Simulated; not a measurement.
Q: These are the eigenvalues of the occupied orbitals of an atom or ion with whole-number occupations (eV). All-electron calculation, scalar-relativistic Kohn-Sham, PBE, spin-polarised, spherical densities, finite nucleus; Fermi nuclear charge, rms radius of each element as measured or else 0.836 A^(1/3) + 0.57 fm. Program: a radial shooting solver on a logarithmic mesh with Libxc functionals.

orbital  eigenvalue
1s up     -122870.1
1s down   -122868.5
2s up     -26132.33
2s down   -26131.48
2p up     -22300.36
2p down   -22299.07
3s up     -9254.453
3s down   -9252.936
3p up     -8179.581
3p down   -8177.846
3d up     -7302.409
3d down   -7300.852
4s up     -4570.935
4s down   -4562.814
4p up     -4165.017

Which element is it, and in what charge state? The configuration may be excited. Open shells, if any, are filled with parallel spins first.

A: Z = 93, neptunium, charge +62: Np62+ in [Ar] 3d10 4s2 4p1. The list shows which subshells hold electrons but not how many an open one holds; the 1s level, -4515.4 hartree, gives Z - s = 95.0 by -(Z - s)^2/2, which with screening and relativity narrows Z to a few neighbours, and the depths of the outer levels then fix element, charge and occupations together.

The run behind this took 0.17 s of wall time on one thread of Arm Neoverse V2. The host was shared with other jobs.
